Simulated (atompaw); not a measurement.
**What the settings do to the PAW (atompaw) potential of Cu (Z = 29)**

Base potential:

Cu, PAW, made with atompaw 4.2.0.5 (PBE, scalar-relativistic). Core [Ne], reference 3s2 3p6 3d10 4s0 4p1. Waves: 3s (bound): rc 0.80 bohr; 4s (bound, empty): rc 1.00 bohr; 3p (bound): rc 0.90 bohr; 4p (bound): rc 1.30 bohr; 3d (bound): rc 1.30 bohr; 3d channel at 1.65 Ry: rc 1.30 bohr. Local part: bessel scheme, radius 1.10 bohr. Core correction: smooth core density matched at 0.80 bohr. Augmentation charge: sinc compensation charge, radius 1.20 bohr; PAW radius 1.30 bohr; waves and projectors: custom rrkj gramschmidtortho.

Cutoffs, loose and tight: the cutoffs (Ry, on a coarse ladder) from which the occupation-weighted sum of valence levels, in a spherical-Bessel basis at the reference potential, stays within 10 and 1 mRy of its value at 400 Ry. They see the waves, projectors and local potential, not the compensation charge or the core. A dash means not determined.

| change | outcome | cutoff, loose | cutoff, tight | bound ghosts |
| --- | --- | --- | --- | --- |
| base | generated | 110 Ry | 200 Ry | none |
| local potential troulliermartins scheme with l = 3 at 0 Ry, radius 1.10 bohr | failed: atompaw: The overlap operator has at least one negative eigenvalue! | – | – | – |
| wave 4s (bound): rc 1.00 bohr becomes 4s (bound): rc 1.20 bohr | generated | 110 Ry | 200 Ry | none |
| reference 3s2 3p6 3d10 4s1 4p0 | generated | 110 Ry | 200 Ry | none |
| augmentation sinc compensation charge, radius 0.82 bohr; PAW radius 1.30 bohr; waves and projectors: custom rrkj gramschmidtortho | generated | 110 Ry | 200 Ry | none |
| core correction smooth core density matched at 1.30 bohr | generated | 110 Ry | 200 Ry | none |
| wave 3d channel at 1.65 Ry: rc 1.30 bohr becomes 3d channel at 0.76 Ry: rc 1.30 bohr | generated | 110 Ry | 200 Ry | none |
| local potential bessel scheme, radius 0.82 bohr | failed: atompaw: The overlap operator has at least one negative eigenvalue! | – | – | – |
| augmentation gaussian compensation charge, radius 1.20 bohr; PAW radius 1.30 bohr; waves and projectors: custom rrkj gramschmidtortho | generated | 110 Ry | 200 Ry | none |
| wave 3d (bound): rc 1.30 bohr becomes 3d (bound): rc 1.22 bohr | generated | 110 Ry | 200 Ry | none |

Q: What comes out with this change to the base: all radii scaled by about 1.23 (s 0.98, p 1.10, d 1.60 bohr); local potential bessel scheme, radius 1.36 bohr; augmentation sinc compensation charge, radius 1.48 bohr; PAW radius 1.60 bohr; waves and projectors: custom rrkj gramschmidtortho; core correction smooth core density matched at 0.98 bohr?

A: outcome: generated; cutoff, loose: 80 Ry; cutoff, tight: 140 Ry; bound ghosts: none.

Q: What comes out with this change to the base: wave 3d (bound): rc 1.30 bohr becomes 3d (bound): rc 0.68 bohr?

A: outcome: generated; cutoff, loose: 300 Ry; cutoff, tight: over 300 Ry; bound ghosts: none.

Q: What comes out with this change to the base: augmentation sinc compensation charge, radius 1.20 bohr; PAW radius 1.30 bohr; waves and projectors: custom polynom vanderbiltortho?

A: outcome: generated; cutoff, loose: 140 Ry; cutoff, tight: 180 Ry; bound ghosts: none.

Run times: 13 timed runs behind this (2 unconverged or failed) lasted 5.4 to 7.3 s of wall time each (median 6.7 s), on one thread (processor not recorded).
